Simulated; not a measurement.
Species: Cm XLII. Configuration: [Kr] 4d10 4f9. Calculated with a radial shooting solver on a logarithmic mesh with Libxc functionals: non-relativistic Kohn-Sham, TPSS, spin-polarised, spherical densities, point nucleus; open shells are filled with parallel spins first (spin-orbit coupling, left out, can overturn this in heavy ions); meta-GGA in the generalised Kohn-Sham scheme; relativity is left out, which matters for an element this heavy.

Radial electron density D(r) = 4 pi r^2 rho(r):

```
   r/bohr * D(r) (the largest magnitude, 178, reaches the edge; | marks zero)
0.0005878 |*
0.0007472 |*
0.0009499 | *
 0.001217 |  *
 0.001547 |   *
 0.001967 |      *
 0.002501 |         *
 0.003179 |             *
 0.004042 |                  *
 0.005179 |                        *
 0.006584 |                              *
  0.00837 |                                   *
  0.01064 |                                     *
  0.01353 |                                     *
   0.0172 |                                   *
  0.02186 |                                   *
  0.02801 |                                       *
  0.03561 |                                                *
  0.04527 |                                                      *
  0.05755 |                                                    *
  0.07316 |                                               *
    0.093 |                                                *
   0.1192 |                                                    *
   0.1515 |                                             *
   0.1926 |                                 *
   0.2448 |                                *
   0.3113 |                                 *
   0.3957 |                    *
   0.5071 |     *
   0.6446 |*
   0.8195 *
    1.042 *
```

D(r) has 4 maxima, at r = 0.0118, 0.0486, 0.120, 0.285 bohr, and minima at 0.0200, 0.0805, 0.219 bohr, inside which lie 1.90, 11.49, 31.13 electrons.

Cost: the calculation behind this took 0.14 s of wall time on one thread (processor not recorded).
